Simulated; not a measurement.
Np3+, 90 electrons, occupied as [Rn] 5f4.

All-electron calculation, scalar-relativistic Kohn-Sham, BLYP, spin-polarised, spherical densities, finite nucleus; open shells are filled with parallel spins first (spin-orbit coupling, left out, can overturn this in heavy ions); Fermi nuclear charge, rms radius 5.7436 fm. Program: a radial shooting solver on a logarithmic mesh with Libxc functionals.

Energy parts (eV):
part                       energy
total                  -782280.43
kinetic                 922922.55
electron-nucleus      -1980663.25
Hartree                 288566.41
exchange-correlation    -13106.14

Orbitals (lengths in bohr, moments of r in powers of bohr; r(max) is where P^2 peaks):
| orbital | occ. | eigenvalue (eV) | r(max) | <r^2> | <r> |
|---|---|---|---|---|---|
| 1s down | 1 | -119057.3 | 0.007972 | 0.0002540 | 0.01344 |
| 1s up | 1 | -119057.3 | 0.007972 | 0.0002540 | 0.01344 |
| 2s up | 1 | -22375.62 | 0.04752 | 0.003789 | 0.05640 |
| 2s down | 1 | -22375.61 | 0.04752 | 0.003789 | 0.05640 |
| 2p up | 3 | -18537.94 | 0.04071 | 0.003404 | 0.05269 |
| 2p down | 3 | -18537.93 | 0.04071 | 0.003404 | 0.05269 |
| 3s up | 1 | -5687.917 | 0.1346 | 0.02426 | 0.1455 |
| 3s down | 1 | -5687.530 | 0.1346 | 0.02426 | 0.1455 |
| 3p up | 3 | -4624.838 | 0.1375 | 0.02611 | 0.1500 |
| 3p down | 3 | -4624.435 | 0.1375 | 0.02611 | 0.1500 |
| 3d up | 5 | -3714.268 | 0.1125 | 0.02176 | 0.1365 |
| 3d down | 5 | -3713.955 | 0.1125 | 0.02176 | 0.1365 |
| 4s up | 1 | -1476.372 | 0.2994 | 0.1118 | 0.3148 |
| 4s down | 1 | -1476.114 | 0.2994 | 0.1118 | 0.3148 |
| 4p up | 3 | -1129.032 | 0.3205 | 0.1308 | 0.3394 |
| 4p down | 3 | -1128.817 | 0.3205 | 0.1308 | 0.3394 |
| 4d up | 5 | -783.6792 | 0.3234 | 0.1425 | 0.3520 |
| 4d down | 5 | -783.4444 | 0.3234 | 0.1425 | 0.3520 |
| 4f up | 7 | -419.5832 | 0.2803 | 0.1411 | 0.3474 |
| 4f down | 7 | -419.2088 | 0.2804 | 0.1410 | 0.3473 |
| 5s up | 1 | -348.6473 | 0.6208 | 0.4771 | 0.6534 |
| 5s down | 1 | -347.3577 | 0.6202 | 0.4754 | 0.6523 |
| 5p up | 3 | -240.7396 | 0.6904 | 0.6080 | 0.7362 |
| 5p down | 3 | -239.0282 | 0.6893 | 0.6054 | 0.7346 |
| 5d up | 5 | -128.2425 | 0.7797 | 0.8449 | 0.8627 |
| 5d down | 5 | -126.1098 | 0.7777 | 0.8412 | 0.8607 |
| 6s up | 1 | -73.5588 | 1.315 | 2.274 | 1.428 |
| 6s down | 1 | -71.3814 | 1.318 | 2.303 | 1.436 |
| 6p up | 3 | -47.1519 | 1.566 | 3.395 | 1.741 |
| 6p down | 3 | -45.4690 | 1.576 | 3.478 | 1.761 |
| 5f up | 4 | -27.7556 | 1.018 | 2.175 | 1.341 |
| 5f down | 0 | -25.5786 | 1.017 | 2.292 | 1.370 |
| 6d up | 0 | -22.8867 | 2.154 | 7.107 | 2.507 |
| 7s up | 0 | -22.6173 | 3.001 | 11.47 | 3.218 |
| 7s down | 0 | -22.1739 | 3.047 | 11.81 | 3.266 |
| 6d down | 0 | -22.0417 | 2.197 | 7.474 | 2.570 |

The highest occupied level is 5f up at -27.756 eV. The density falls to 0.001 e/bohr^3 at r = 3.57 bohr. The electron density at the nucleus is 7.47e+06 e/bohr^3 (large components only). Spin moment in Bohr magnetons: 4.

Timing: the run behind this took 0.26 s of wall time on one thread (processor not recorded).
